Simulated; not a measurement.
Results at the PBE0-D4/def2-TZVP geometry: LUMO energy (PBE/def2-TZVPP) -3.11 eV; HOMO energy (ωB97M-V/def2-TZVPP) -11.79 eV; HOMO–LUMO gap (ωB97M-V/def2-TZVPP) 11.77 eV.

Question: Which molecule gave them?
A. `O=C=[N][GeH]([Cl])[Cl]`
B. `[F][Ge]([F])([Cl])[Br]`
C. `C[O][GeH]([OH])[O]C`
D. `[CH3][Ge]([OH])([OH])[Cl]`

Answer: B. The others give `C[O][GeH]([OH])[O]C`: -0.47, -10.51, 12.73; `[CH3][Ge]([OH])([OH])[Cl]`: -0.90, -11.20, 12.98; `O=C=[N][GeH]([Cl])[Cl]`: -2.27, -11.35, 12.15.

Wall-clock times of runs on species here: PBE0-D4/def2-TZVP vibrational analysis (3 runs), 35 s to 3.1 min each. They ran on 4 threads of AMD EPYC 7B13 (where recorded). Some shared hosts; development build.
